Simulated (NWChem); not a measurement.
Program: NWChem. System: C$_{2}$H$_{4}$O$_{2}$Si, charge 1, spin multiplicity 2, at the geometry of a parent with another charge or spin, in a state set for the comparison that need not be this species' ground state. Its SCF solution wasn't tested for a lower state. Level: UHF/def2-TZVP.

The NWChem input:

```
start mol
memory heap 200 mb stack 800 mb global 1000 mb
charge 1
geometry units angstroms nocenter noautoz
  C     -0.670818     0.000000    -1.269681
  C      0.670818     0.000000    -1.269681
  O      1.255948     0.000000    -0.014727
  Si     0.000000     0.000000     1.127195
  O     -1.255948     0.000000    -0.014727
  H     -1.344494     0.000000    -2.125493
  H      1.344494     0.000000    -2.125493
  H      0.000000    -1.221790     1.971031
  H      0.000000     1.221790     1.971031
  symmetry group C2v
end
basis spherical
  * library def2-tzvp
end
scf
  uhf
  nopen 1
  maxiter 100
  thresh 1e-7
  semidirect memsize 60000000 filesize 0
  # guess.movecs holds the orbitals of an unrestricted PBE0 run
  vectors input guess.movecs output mol.movecs
end
task scf energy
```

Output (cleaned and shortened):

```
             Northwest Computational Chemistry Package (NWChem) 7.3.0
             --------------------------------------------------------

                                NWChem Input Module
                                -------------------

 Scaling coordinates for geometry "geometry" by  1.889725989
 (inverse scale =  0.529177249)

 Turning off AUTOSYM since
 SYMMETRY directive was detected!

                             Geometry "geometry" -> ""
                             -------------------------

 Output coordinates in angstroms (scale by  1.889725989 to convert to a.u.)

  No.       Tag          Charge          X              Y              Z
 ---- ---------------- ---------- -------------- -------------- --------------
    1 C                    6.0000    -0.67081800     0.00000000    -1.26968100
    2 C                    6.0000     0.67081800     0.00000000    -1.26968100
    3 O                    8.0000     1.25594800     0.00000000    -0.01472700
    4 Si                  14.0000     0.00000000     0.00000000     1.12719500
    5 O                    8.0000    -1.25594800     0.00000000    -0.01472700
    6 H                    1.0000    -1.34449400     0.00000000    -2.12549300
    7 H                    1.0000     1.34449400     0.00000000    -2.12549300
    8 H                    1.0000     0.00000000    -1.22179000     1.97103100
    9 H                    1.0000     0.00000000     1.22179000     1.97103100

 Effective nuclear repulsion energy (a.u.)     232.3474604542

            Nuclear Dipole moment (a.u.)
            ----------------------------
        X                 Y               Z
 ---------------- ---------------- ----------------
     0.0000000000     0.0000000000     0.0000037795

      Symmetry information
      --------------------

 Group name             C2v
 Group number             16
 Group order               4
 No. of unique centers     5

      Symmetry unique atoms

     1    3    4    6    8


 Summary of "ao basis" -> "" (spherical)
 ------------------------------------------------------------------------------
       Tag                 Description            Shells   Functions and Types
[...]
    4 Si  14    13.30   2.00  0.58  1.39  0.80  0.32  4.12  1.73  0.52  1.13  0.15  0.23  0.25  0.09
    5 O    8     8.37   0.79  1.18  0.56  0.98  0.28  1.82  2.09  0.63  0.00  0.03  0.00
    6 H    1     0.75   0.25  0.44  0.04  0.02
    7 H    1     0.75   0.25  0.44  0.04  0.02
    8 H    1     0.94   0.23  0.54  0.16  0.01
    9 H    1     0.94   0.23  0.54  0.16  0.01

  Mulliken analysis of the alpha density
  --------------------------------------

    Atom       Charge   Shell Charges
 -----------   ------   -------------------------------------------------------
    1 C    6     3.09   0.43  0.56  0.27  0.30  0.04  0.65  0.66  0.09  0.02  0.07  0.01
    2 C    6     3.09   0.43  0.56  0.27  0.30  0.04  0.65  0.66  0.09  0.02  0.07  0.01
    3 O    8     4.26   0.40  0.59  0.28  0.49  0.14  0.96  1.08  0.30  0.00  0.02  0.00
    4 Si  14     6.63   1.00  0.29  0.70  0.40  0.16  2.06  0.86  0.26  0.56  0.07  0.12  0.12  0.04
    5 O    8     4.26   0.40  0.59  0.28  0.49  0.14  0.96  1.08  0.30  0.00  0.02  0.00
    6 H    1     0.36   0.12  0.21  0.02  0.01
    7 H    1     0.36   0.12  0.21  0.02  0.01
    8 H    1     0.48   0.12  0.27  0.08  0.01
    9 H    1     0.48   0.12  0.27  0.08  0.01

   Mulliken analysis of the beta density
   -------------------------------------

    Atom       Charge   Shell Charges
 -----------   ------   -------------------------------------------------------
    1 C    6     2.69   0.43  0.56  0.26  0.28  0.03  0.51  0.50  0.05  0.02  0.06  0.01
    2 C    6     2.69   0.43  0.56  0.26  0.28  0.03  0.51  0.50  0.05  0.02  0.06  0.01
    3 O    8     4.11   0.40  0.59  0.28  0.49  0.14  0.87  1.01  0.33  0.00  0.02  0.00
    4 Si  14     6.67   1.00  0.29  0.70  0.40  0.16  2.06  0.86  0.26  0.57  0.08  0.11  0.13  0.04
    5 O    8     4.11   0.40  0.59  0.28  0.49  0.14  0.87  1.01  0.33  0.00  0.02  0.00
    6 H    1     0.39   0.13  0.23  0.02  0.01
    7 H    1     0.39   0.13  0.23  0.02  0.01
    8 H    1     0.47   0.12  0.27  0.08  0.01
    9 H    1     0.47   0.12  0.27  0.08  0.01

   Mulliken analysis of the spin density
   -------------------------------------

    Atom       Charge   Shell Charges
 -----------   ------   -------------------------------------------------------
    1 C    6     0.39   0.00 -0.00  0.01  0.02  0.00  0.14  0.17  0.04  0.00  0.01  0.00
    2 C    6     0.39   0.00 -0.00  0.01  0.02  0.00  0.14  0.17  0.04  0.00  0.01  0.00
    3 O    8     0.14   0.00 -0.00  0.01  0.01 -0.01  0.09  0.07 -0.02 -0.00 -0.00 -0.00
    4 Si  14    -0.04  -0.00 -0.00  0.00 -0.00 -0.00 -0.00  0.00 -0.00 -0.02 -0.01  0.00 -0.01  0.00
    5 O    8     0.14   0.00 -0.00  0.01  0.01 -0.01  0.09  0.07 -0.02 -0.00 -0.00 -0.00
    6 H    1    -0.03  -0.01 -0.02 -0.01  0.00
    7 H    1    -0.03  -0.01 -0.02 -0.01  0.00
    8 H    1     0.01   0.00  0.01  0.00 -0.00
    9 H    1     0.01   0.00  0.01  0.00 -0.00

       Multipole analysis of the density wrt the origin
       ------------------------------------------------

     L   x y z        total         alpha         beta         nuclear
     -   - - -        -----         -----         ----         -------
     0   0 0 0      1.000000    -23.000000    -22.000000     46.000000

     1   1 0 0      0.000000     -0.000000      0.000000      0.000000
     1   0 1 0     -0.000000     -0.000000     -0.000000      0.000000
     1   0 0 1     -1.295561      0.239679     -1.535244      0.000004

     2   2 0 0    -23.788214    -74.233383    -71.877268    122.322436
     2   1 1 0      0.000000      0.000000      0.000000      0.000000
     2   1 0 1     -0.000000     -0.000000      0.000000      0.000000
     2   0 2 0    -24.552707    -18.438291    -16.775977     10.661561
     2   0 1 1     -0.000000     -0.000000     -0.000000      0.000000
     2   0 0 2    -12.276300   -105.155125    -99.751082    192.629907

 Task  times  cpu:       37.9s     wall:       37.9s

 Total times  cpu:       37.9s     wall:       37.9s
```
